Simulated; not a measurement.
Au (SMILES [Au]), doublet (core potentials on Au).

Here is a job for the program.
Input:
```yaml
crystal:
  periodic: [false, false, false]
  atoms:
    - {symbol: Au, position_ang: [0.00000000, 0.00000000, 0.00000000]}
basis:
  gaussian:
    orbitals: def2-SV_P_.json
hamiltonian:
  xc: pbe0
magnetization: {spin_polarized: true, initial_magnetization: 1}
```
The basis file holds def2-SV(P) in the JSON format of the Basis Set Exchange.

### Question
What does this run give for the number of basis functions, total energy, <S^2>?

### Answer

| Property | Value |
|---|---|
| number of basis functions | 25 |
| total energy | -135.696756 Ha |
| <S^2> | 0.751 |
